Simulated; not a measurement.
# Cost against result

The pair of C3H9N (SMILES CN(C)C, atoms 1–13) and CS2 (SMILES S=C=S, atoms 14–16), both closed shells, in one local arrangement (a lower one may exist), relaxed at PBE0-D4/def2-TZVP:

```xyz
16
angstrom
C -0.9917 -0.9660 -0.9713
N -0.0744 0.0385 -0.4910
C -0.5959 1.3702 -0.6793
C 1.2341 -0.1093 -1.0800
H -0.5969 -1.9622 -0.7587
H -1.9529 -0.8657 -0.4620
H -1.1725 -0.8950 -2.0596
H -1.5577 1.4684 -0.1706
H -0.7452 1.6246 -1.7448
H 0.0915 2.1029 -0.2503
H 1.6269 -1.1064 -0.8682
H 1.9203 0.6243 -0.6505
H 1.2279 0.0298 -2.1768
S 0.7442 -0.5933 5.6504
C 0.5287 -0.4516 4.1205
S 0.3138 -0.3094 2.5921
```

Interaction energies are counterpoise-corrected; the time is that of the whole pair.

Basis: as named in each row; cores frozen in the correlated methods. B3LYP uses VWN-RPA correlation. Extrapolation: Hartree–Fock as exp(−7.88 √X), correlation as X^−2.97.

Times are rough, for one single point on 2 threads of a shared host (AMD EPYC 7R13), with one NVIDIA H100 (or a share of it) where marked.

The estimate by CCSD(T) at an estimated basis limit (MP2 extrapolated from triple and quadruple zeta, plus CCSD(T) − MP2 in triple zeta) is -2.75 kcal/mol.

```json
{"method": "HF", "basis": "STO-3G", "time (s)": "under 1", "interaction energy (kcal/mol)": "1.70", "method less estimate": "4.45"}
{"method": "PBE-D4", "basis": "STO-3G", "time (s)": "1", "interaction energy (kcal/mol)": "-0.70", "method less estimate": "2.05"}
{"method": "SPW92", "basis": "def2-SVP", "time (s)": "2", "interaction energy (kcal/mol)": "-3.33", "method less estimate": "-0.58"}
{"method": "B3LYP-D4", "basis": "6-31G", "time (s)": "2", "interaction energy (kcal/mol)": "-1.83", "method less estimate": "0.92"}
{"method": "CCSD(T)", "basis": "def2-SVP", "time (s)": "2 (H100)", "interaction energy (kcal/mol)": "-0.75", "method less estimate": "2.00"}
{"method": "PBE-D4", "basis": "def2-SVP", "time (s)": "2", "interaction energy (kcal/mol)": "-2.61", "method less estimate": "0.14"}
{"method": "PBE-D4", "basis": "def2-TZVPPD", "time (s)": "3 (H100)", "interaction energy (kcal/mol)": "-2.88", "method less estimate": "-0.14"}
{"method": "PBE0-D4", "basis": "def2-SVP", "time (s)": "3", "interaction energy (kcal/mol)": "-2.65", "method less estimate": "0.10"}
{"method": "PBE0-D4", "basis": "def2-TZVPPD", "time (s)": "4 (H100)", "interaction energy (kcal/mol)": "-2.76", "method less estimate": "-0.02"}
{"method": "r2SCAN-D4", "basis": "def2-TZVPPD", "time (s)": "4 (H100)", "interaction energy (kcal/mol)": "-2.46", "method less estimate": "0.29"}
{"method": "B3LYP-D4", "basis": "def2-TZVPPD", "time (s)": "4 (H100)", "interaction energy (kcal/mol)": "-2.77", "method less estimate": "-0.02"}
{"method": "BLYP-D4", "basis": "def2-TZVPPD", "time (s)": "4 (H100)", "interaction energy (kcal/mol)": "-2.64", "method less estimate": "0.11"}
{"method": "revPBE-D4", "basis": "def2-TZVPPD", "time (s)": "4 (H100)", "interaction energy (kcal/mol)": "-2.38", "method less estimate": "0.37"}
{"method": "HSE06-D4", "basis": "def2-TZVPPD", "time (s)": "5 (H100)", "interaction energy (kcal/mol)": "-2.75", "method less estimate": "0.00"}
{"method": "B97M-V", "basis": "def2-TZVPPD", "time (s)": "6 (H100)", "interaction energy (kcal/mol)": "-2.38", "method less estimate": "0.37"}
{"method": "wB97M-V", "basis": "def2-TZVPPD", "time (s)": "6 (H100)", "interaction energy (kcal/mol)": "-2.60", "method less estimate": "0.15"}
{"method": "B2PLYP", "basis": "def2-TZVPPD", "time (s)": "6 (H100)", "interaction energy (kcal/mol)": "-1.46", "method less estimate": "1.29"}
{"method": "MP2", "basis": "def2-QZVPPD", "time (s)": "7 (H100)", "interaction energy (kcal/mol)": "-3.16", "method less estimate": "-0.42"}
{"method": "wB97X-V", "basis": "def2-TZVPPD", "time (s)": "8 (H100)", "interaction energy (kcal/mol)": "-2.46", "method less estimate": "0.29"}
{"method": "wB97M-V", "basis": "def2-SVP", "time (s)": "11", "interaction energy (kcal/mol)": "-2.40", "method less estimate": "0.35"}
{"method": "CCSD(T)", "basis": "def2-TZVPPD", "time (s)": "39 (H100)", "interaction energy (kcal/mol)": "-2.43", "method less estimate": "0.32"}
```

T1 diagnostic: at most 0.021.
